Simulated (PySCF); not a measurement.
Cartesian coordinates in Å; atom numbers follow the order of the lines, from 1:
```xyz
6

B     0.582    1.012    0.001
H     1.788    0.992    0.053
H    -0.041    2.046   -0.041
N    -0.118   -0.204   -0.012
C    -0.714   -1.242   -0.005
S    -1.496   -2.603    0.004
```

Geometry: PBE0-D3(BJ)/def2-SVP; GIAO shifts from PySCF 2.14, gas phase, non-relativistic, averaged over equivalent atoms.

At wB97X-D/pcSseg-1 (85 basis functions, 2.8 s wall time on 1 thread of an Arm Neoverse V2, shared host):
```tsv
atoms	δ (ppm)
B1	47.5
H2/H3	5.43
N4	156.1
C5	169.4
S6	-93.6
```

δ = σ(ref) − σ, references computed at the same level: ¹¹B (101.61 ppm) against BF3·OEt2; TMS for ¹H (31.38 ppm) and ¹³C (184.54 ppm); NH3 for ¹⁵N (263.98 ppm); ³³S (493.71 ppm) against CS2.

**Question.** Estimate the result of repeating the calculation with PBE0/pcSseg-1.

**Answer.** 
```json
{"atoms": "B1", "δ at PBE0/pcSseg-1": "49.1", "change": "+1.6"}
{"atoms": "H2/H3", "δ at PBE0/pcSseg-1": "5.61", "change": "+0.18"}
{"atoms": "N4", "δ at PBE0/pcSseg-1": "170.1", "change": "+14.0"}
{"atoms": "C5", "δ at PBE0/pcSseg-1": "165.5", "change": "-3.9"}
{"atoms": "S6", "δ at PBE0/pcSseg-1": "-70.5", "change": "+23.1"}
```

Shifts are taken against calculated references (same method and geometry level): ¹¹B (100.73 ppm) vs BF3·OEt2; ¹H (31.27 ppm) and ¹³C (184.41 ppm) against TMS; ¹⁵N (265.67 ppm) vs NH3; CS2 for ³³S (495.66 ppm).

The largest change is at S6 (sulfur bonded to C). Cost: 85 basis functions, 3.4 s wall time on 1 thread of an Arm Neoverse V2, shared host.

Experimental scales use liquid or dissolved standards, which lie at an offset from isolated NH3 (liquid NH3: subtract about 20 ppm). Unscaled 15N shifts of sp2 nitrogen come out 20 to 40 ppm too high even then.
